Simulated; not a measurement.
Reactions of `N[SiH](F)N=CO`.

Calculated with an electronic-structure code (gas phase, PBE0-D4/def2-TZVP geometries, no zero-point term in ΔE). CCSD(T)/CBS adds triple-zeta CCSD(T) − MP2 to the extrapolated MP2 energy (def2 sets, frozen cores). This one scheme is used for every species. Double bonds are as drawn, so ΔE can hold a change between cis and trans. Functionals use def2-TZVPP. Elements past krypton have def2 core potentials. For Ge, Sn outer-core shells are correlated without core-valence functions, which leaves a few kJ/mol of doubt a bond. Scalar relativity is left out up to krypton. One conformer a species, not always the lowest.

| reaction | CCSD/CBS(def2) (kJ/mol) | ωB97M-V (kJ/mol) | ωB97X-V (kJ/mol) |
| --- | --- | --- | --- |
| `N[SiH](F)/N=C/O` + `[OH][SnH3]` → `N[SiH](F)[O][SnH3]` + `N=CO` | -77 | -72 | -71 |
| `N[SiH](F)/N=C/O` + `OCF` → `N[SiH](F)OCF` + `N=CO` | -44 | -40 | -41 |
| `N[SiH](F)/N=C/O` + `N[SiH](N)F` → `N[Si@H](F)N[Si@H](N)F` + `N=CO` | -12 | -12 | -12 |
| `N[SiH](F)/N=C/O` + `[NH2][GeH2][OH]` → `[NH2][GeH2][O][SiH](N)F` + `N=CO` | -78 | -77 | -77 |

Give the CCSD(T)/CBS values in the same order. (Estimate.)

The program gave: -76, -42, -13, -78 kJ/mol.

Largest T1 diagnostic: 0.014, for `N=CO`.

Wall times of runs on species here: PBE0-D4/def2-TZVP relaxation (10 runs), 5.5 to 59 s each. They ran on 2 to 4 threads of various AMD EPYC and Arm Neoverse processors (where recorded), plus one NVIDIA H100 GPU for 3 of the runs. Some shared hosts and GPUs; development build.
